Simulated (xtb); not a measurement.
xtb input:

```bash
xtb mol.xyz --gfn 2 --ohess tight --chrg 0 --uhf 2
```
mol.xyz:
```
3

Li    -0.86586369    -0.75473482    -0.67655967
O      0.12261029     0.09512432     0.09497526
H      0.74624434     0.62818239     0.62024375
```

Q: What final total energy does it print?

A: -4.62070 Eh (GFN2-xTB).
